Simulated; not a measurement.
Reaction (cleavage of the Al–P bond): `[PH2][Al]1[BH][CH2]1` + NH₃ → `[NH2][Al]1[BH][CH2]1` + PH₃

Program: an electronic-structure code. Geometries: PBE0-D4/def2-TZVP. ΔE: electronic, gas phase. CCSD(T)/CBS adds triple-zeta CCSD(T) − MP2 to the extrapolated MP2 energy (def2 sets, frozen cores). This one scheme is used for every species. DFT in def2-TZVPP. Each species was taken in one conformer, which may not be the lowest. Close contacts that the SMILES don't draw, and that count in the energies: H···Al 1.98 Å in `[PH2][Al]1[BH][CH2]1`.

`[PH2][Al]1[BH][CH2]1`:

```xyz
9

P    -1.797   -0.266   -1.669
Al   -0.513    0.596    0.082
B     0.827    0.655    1.513
C     1.000   -0.662    0.904
H    -2.378    1.011   -1.903
H    -0.725   -0.030   -2.577
H     1.428    1.242    2.347
H     0.372   -1.174    0.141
H     1.787   -1.373    1.162
```

NH₃:

Z-matrix (Å, degrees):
```
N
H 1 1.013
H 1 1.013 2 107.1
H 1 1.013 2 107.1 3 -114.5
```

`[NH2][Al]1[BH][CH2]1`:

```xyz
9

N    -1.596    0.437    1.241
Al   -0.803   -0.201   -0.201
B     0.563   -0.709   -1.513
C     1.330   -0.100   -0.426
H    -2.533    0.191    1.518
H    -1.210    1.109    1.884
H     0.846   -0.979   -2.632
H     1.024    0.060    0.628
H     2.378    0.193   -0.498
```

PH₃:

```xyz
4

P    -0.431    0.072    0.382
H     0.535    1.076    0.106
H    -0.653   -0.201   -0.993
H     0.550   -0.947    0.506
```

Problem. Is it downhill or uphill in electronic energy at CCSD(T)/CBS, and by how much? (Estimate.)

Solution. The program gave: Downhill: ΔE = -0.26 eV.

Problem. What do these levels give: revPBE-D4, BHLYP-D4, CAM-B3LYP-D4, ωB97X-V, PBE0, SCS-MP2/def2-QZVPP? (Best estimate.)

Solution. The program gave: revPBE-D4 -0.12, BHLYP-D4 -0.35, CAM-B3LYP-D4 -0.39, ωB97X-V -0.32, PBE0 -0.18, SCS-MP2/def2-QZVPP -0.33 eV.

Problem. What do rigid-rotor, harmonic-oscillator terms from PBE0-D4/def2-TZVP frequencies (298.15 K, 1 bar) make of the CCSD(T)/CBS value? (Best estimate.)

Solution. The calculation gave: ΔZPE = -0.07 eV, ΔH = -0.34 eV, ΔS = -3 J/(mol·K), ΔG = -0.33 eV.

Largest T1 diagnostic among the species: 0.015.

Leaving LDA and LC-ωPBE aside and taking each functional with its dispersion term where it has one, the values, not all of them listed here, spread over 0.26 eV, from CAM-B3LYP-D4 to PBE-D4. LDA lies −0.04 eV from PBE without D4. At CCSD(T), def2-SVP lies −0.13 eV from the extrapolated value and def2-TZVPP −0.02 eV. From PBE to PBE0 (25 % exact exchange), in def2-TZVPP and without D4, ΔE moves by −0.04 eV.

Wall times of runs on species here (4 to 9 atoms): revPBE-D4/def2-TZVPP single point (4 runs), 0.55 to 3.3 s each; PBE-D4/def2-TZVPP single point (4 runs), 0.7 to 4.1 s each; CAM-B3LYP-D4/def2-TZVPP single point (4 runs), 0.56 to 6 s each; wB97X-V/def2-TZVPP single point (4 runs), 1.9 to 12 s each; PBE0-D4/def2-TZVP relaxation (4 runs), 2.4 to 67 s each; PBE0-D4/def2-TZVP vibrational analysis (4 runs), 7.5 s to 3.2 min each. They ran on 2 threads of various AMD EPYC, Arm Neoverse and Intel Xeon processors (where recorded). Some hosts were shared, so the times are rough. The program was a development build.
